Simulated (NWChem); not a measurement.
```json
[
 {"": "A", "SMILES": "[OH][Pb][F]", "formula": "PbHOF, singlet", "geometry optimised at": "PBE0/def2-SVP"},
 {"": "B", "SMILES": "[CH3][MgH]", "formula": "CH4Mg", "geometry optimised at": "PBE0/def2-SVP"},
 {"": "C", "SMILES": "[Pb]([Br])[OH]", "formula": "PbHOBr, singlet", "geometry optimised at": "PBE0/def2-SVP"},
 {"": "D", "SMILES": "[I][Cd][I]", "formula": "CdI2", "geometry optimised at": "PBE0/def2-SVP"}
]
```

Rank by vertical ionisation energy (ΔSCF), lowest first, as NWChem gives it at CAM-B3LYP/def2-SVP; def2 core potentials past Kr. Flexible species stand in one conformer each, which need not be the lowest.

B (9.19 eV), C (9.58 eV), D (9.80 eV), A (10.38 eV)
